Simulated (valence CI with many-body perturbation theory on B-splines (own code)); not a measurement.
Level structure of Rn55+

Level of theory: configuration interaction combined with many-body perturbation theory (CI+MBPT): three valence electrons over a frozen Dirac-Fock core [Ar] 3d10, radial functions for each j: 11 s, 11 p, 10 d, 8 f, 5 g, 2 h, with the one-electron correlation potential Σ1 (screened to all orders), the two-electron term Σ2, the three-electron term Σ3, Breit, model QED; selected single and double excitations, second order for the rest, scaled by the run's own slope (own B-spline code, finite nucleus).

No measured spectrum was set against this ion. As an estimate, large intervals hold to a few tenths of a per cent, small ones and those within an open d or f shell to about a per cent.

Levels 46 to 90 of 171, with energies above the lowest level, (4s^2 4p1/2) J=1/2. "Leading %" is the weight of the configuration and term that name the level; weights of strongly mixed levels are sums over their largest components and can fall short, so below about 35 % the name and the second component can differ from the true leading terms, or belong to a minority configuration. In the jj column 3d3/2^4 stands for four electrons in 3d with j = 3/2. Lifetimes count E1, E2, E3, M1 and M2 decay at the calculated energies, and are blank where another channel may lead or the interval is too uncertain; long ones can be off by a factor of two.

| No. | Configuration | Term | J | E (Ry) | Leading % | Lifetime | g | Leading jj |
| --- | --- | --- | --- | --- | --- | --- | --- | --- |
| 46 | 4s.4p.4f | 2G | 7/2 | 60.296 | 43 | 2.98 ps | 1.065 | 4s 4p1/2 4f7/2 (97 %) |
| 47 | 4s.4p.4d | 2F° | 7/2 | 60.326 | 65 | 390 fs | 1.220 | 4s 4p3/2 4d5/2 (98 %) |
| 48 | 4s.4p.4f | 2D | 5/2 | 60.413 | 40 | 2.23 ps | 1.057 | 4s 4p1/2 4f7/2 (93 %) |
| 49 | 4s.4p.4d | 2P° | 1/2 | 60.684 | 85 | 976 fs | 0.713 | 4s 4p3/2 4d5/2 (96 %) |
| 50 | 4s.4p.4d | 2P° | 3/2 | 61.036 | 75 | 367 fs | 1.306 | 4s 4p3/2 4d5/2 (98 %) |
| 51 | 4s.4p.4d | 2D° | 5/2 | 61.340 | 61 | 319 fs | 1.109 | 4s 4p3/2 4d5/2 (96 %) |
| 52 | 4p2.4d | 2F | 5/2 | 64.957 | 51 | 785 fs | 0.948 | 4p1/2 4p3/2 4d3/2 (96 %) |
| 53 | 4p2.4d | 4F | 3/2 | 65.155 | 41 | 564 fs | 0.908 | 4p1/2 4p3/2 4d3/2 (99 %) |
| 54 | 4p2.4d | 4D | 1/2 | 65.184 | 81 | 581 fs | 0.166 | 4p1/2 4p3/2 4d3/2 (99 %) |
| 55 | 4p2.4d | 2G | 7/2 | 65.636 | 49 | 573 fs | 1.032 | 4p1/2 4p3/2 4d3/2 (93 %) |
| 56 | 4p2.4d | 2D | 3/2 | 66.674 | 41 | 214 fs | 1.155 | 4p1/2 4p3/2 4d3/2 (95 %) |
| 57 | 4p2.4d | 2D | 5/2 | 66.836 | 34 | 222 fs | 1.172 | 4p1/2 4p3/2 4d3/2 (90 %) |
| 58 | 4p2.4d | 2P | 1/2 | 66.855 | 36 | 235 fs | 1.727 | 4p1/2 4p3/2 4d3/2 (95 %) |
| 59 | 4p2.4d | 4D | 7/2 | 68.476 | 48 | 608 fs | 1.305 | 4p1/2 4p3/2 4d5/2 (99 %) |
| 60 | 4p3 | 2P° | 3/2 | 68.565 | 50 | 196 fs | 1.298 | 4p3/2^3 (97 %) |
| 61 | 4p2.4d | 2G | 9/2 | 68.779 | 62 | 959 fs | 1.179 | 4p1/2 4p3/2 4d5/2 (95 %) |
| 62 | 4p2.4d | 2P | 3/2 | 69.045 | 49 | 552 fs | 1.350 | 4p1/2 4p3/2 4d5/2 (96 %) |
| 63 | 4p2.4d | 2D | 5/2 | 69.165 | 39 | 606 fs | 1.120 | 4p1/2 4p3/2 4d5/2 (94 %) |
| 64 | 4p2.4f | 2F° | 5/2 | 69.181 | 40 | 1.47 ps | 0.846 | 4p1/2^2 4f5/2 (99 %) |
| 65 | 4p2.4d | 2F | 7/2 | 70.056 | 58 | 515 fs | 1.114 | 4p1/2 4p3/2 4d5/2 (90 %) |
| 66 | 4p2.4d | 4P | 5/2 | 70.106 | 37 | 385 fs | 1.252 | 4p1/2 4p3/2 4d5/2 (93 %) |
| 67 | 4p2.4f | 2F° | 7/2 | 70.325 | 36 | 2.26 ps | 1.138 | 4p1/2^2 4f7/2 (99 %) |
| 68 | 4p2.4d | 2D | 3/2 | 70.350 | 54 | 491 fs | 0.888 | 4p1/2 4p3/2 4d5/2 (87 %) |
| 69 | 4p2.4d | 2P | 1/2 | 70.410 | 55 | 574 fs | 1.187 | 4p1/2 4p3/2 4d5/2 (95 %) |
| 70 | 4s.4d2 | 4F | 3/2 | 70.588 | 71 | 189 fs | 0.531 | 4s 4d3/2^2 (88 %) |
| 71 | 4s.4d2 | 4F | 5/2 | 71.109 | 49 | 169 fs | 1.063 | 4s 4d3/2^2 (89 %) |
| 72 | 4s.4d2 | 4P | 1/2 | 71.695 | 60 | 178 fs | 2.265 | 4s 4d3/2^2 (92 %) |
| 73 | 4s.4d2 | 4F | 7/2 | 73.519 | 61 | 440 fs | 1.164 | 4s 4d3/2 4d5/2 (71 %) |
| 74 | 4s.4d2 | 4F | 5/2 | 73.738 | 33 | 394 fs | 1.167 | 4s 4d3/2 4d5/2 (75 %) |
| 75 | 4s.4d2 | 2G | 9/2 | 73.843 | 42 | 494 fs | 1.158 | 4s 4d3/2 4d5/2 (57 %) |
| 76 | 4s.4d2 | 4P | 3/2 | 74.043 | 72 | 337 fs | 1.437 | 4s 4d3/2 4d5/2 (91 %) |
| 77 | 4s.4d2 | 2G | 7/2 | 74.333 | 43 | 378 fs | 1.002 | 4s 4d3/2 4d5/2 (69 %) |
| 78 | 4s.4p.4f | 4D | 3/2 | 74.571 | 25 | 509 fs | 1.083 | 4s 4p3/2 4f5/2 (49 %) |
| 79 | 4s.4d2 | 4P | 5/2 | 74.620 | 30 | 407 fs | 1.166 | 4s 4d3/2 4d5/2 (55 %) |
| 80 | 4s.4p.4f | 4F | 7/2 | 74.749 | 34 | 604 fs | 1.112 | 4s 4p3/2 4f5/2 (69 %) |
| 81 | 4s.4p.4f | 4D | 1/2 | 74.907 | 97 | 1.54 ps | 0.032 | 4s 4p3/2 4f5/2 (97 %) |
| 82 | 4s.4d2 | 2F | 5/2 | 74.922 | 37 | 382 fs | 1.016 | 4s 4d3/2 4d5/2 (52 %) |
| 83 | 4s.4p.4f | 4D | 3/2 | 75.095 | 45 | 462 fs | 1.043 | 4s 4p3/2 4f5/2 (44 %) |
| 84 | 4s.4p.4f | 4F | 9/2 | 75.113 | 57 | 982 fs | 1.247 | 4s 4p3/2 4f7/2 (68 %) |
| 85 | 4s.4d2 | 2P | 1/2 | 75.313 | 63 | 258 fs | 1.195 | 4s 4d3/2 4d5/2 (86 %) |
| 86 | 4s.4p.4f | 4G | 11/2 | 75.387 | 100 | 2.42 ps | 1.266 | 4s 4p3/2 4f7/2 (100 %) |
| 87 | 4s.4p.4f | 2F | 7/2 | 75.523 | 41 | 2.08 ps | 1.189 | 4s 4p3/2 4f7/2 (86 %) |
| 88 | 4s.4p.4f | 2F | 5/2 | 75.756 | 51 | 693 fs | 1.010 | 4s 4p3/2 4f7/2 (63 %) |
| 89 | 4s.4d2 | 4F | 9/2 | 75.794 | 45 | 747 fs | 1.217 | 4s 4p3/2 4f5/2 (36 %) |
| 90 | 4s.4p.4f | 2F | 5/2 | 76.268 | 50 | 541 fs | 1.015 | 4s 4p3/2 4f5/2 (55 %) |

Timing: the calculation behind this needed 98 s on one thread of Arm Neoverse V1. The host was shared, so the time is rough.
